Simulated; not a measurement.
# Four-centre ligand exchange

Start structure (BH5SO2, closed shell), relaxed at PBE0-D4/def2-TZVP:

```
9
angstrom
B -0.6747 0.1403 -0.4496
S 0.3670 1.6043 -0.1152
O -1.8445 0.2928 -1.1219
O -0.2939 -1.1007 -0.0351
H 2.2356 -0.5179 1.6660
H 2.4434 -1.2250 1.5386
H -0.4678 2.4806 -0.6928
H -2.3021 -0.5461 -1.2336
H 0.5371 -1.1284 0.4439
```

The step: BH₃SO₂ ([OH][B]([OH])[SH]) + H₂ → BH₃O₂ ([OH][BH][OH]) + H₂S; bonds formed: B1–H6, S2–H5; bonds broken: B1–S2, H5–H6. Computed with an electronic-structure code (basis: def2-TZVPP and def2-QZVPP); correlated methods freeze the cores. Extrapolation: Hartree–Fock as exp(−7.88 √X), correlation as X^−2.97. Energies below are by CCSD(T) at an estimated basis limit (MP2 extrapolated from triple and quadruple zeta, plus CCSD(T) − MP2 in triple zeta).

Q: What are the electronic barrier and the energy of the step, from the start structure to the end structure? (An estimate is asked for; the value comes from the calculation.)

A: Computed: Barrier 2.181 eV; step energy 0.297 eV (uphill); reverse barrier, their difference, 1.884 eV. Barrier and step energy count from the start structure, the reverse barrier from the end structure.

The saddle point: One imaginary mode of 1020i cm⁻¹.
| pair | start (Å) | saddle (Å) | end (Å) |
| --- | --- | --- | --- |
| B1–H6 | 3.94 | 1.36 | 1.20 |
| S2–H5 | 3.34 | 1.68 | 1.34 |
| B1–S2 | 1.83 | 2.19 | 4.44 |
| H5–H6 | 0.75 | 1.01 | 4.56 |

Zero-point energy (harmonic, PBE0-D4): ZPE is 1.511 eV at the start and 1.570 eV at the saddle, so the barrier goes from 2.181 to 2.240 eV.

T1 diagnostic: at most 0.013.

Labels in which every atom is bracketed show which atoms are joined, not bond orders.

For scale, one of the runs: CCSD(T)/def2-TZVPP, 205 basis functions, launched by `dft run in.yaml --threads 4 --pin off --events-out ev --progress --plain --max-ram 9574MiB`. Hardware: 4 CPU threads of an AMD EPYC, shared host. Wall time 77 s; peak host memory 2.8 GiB.
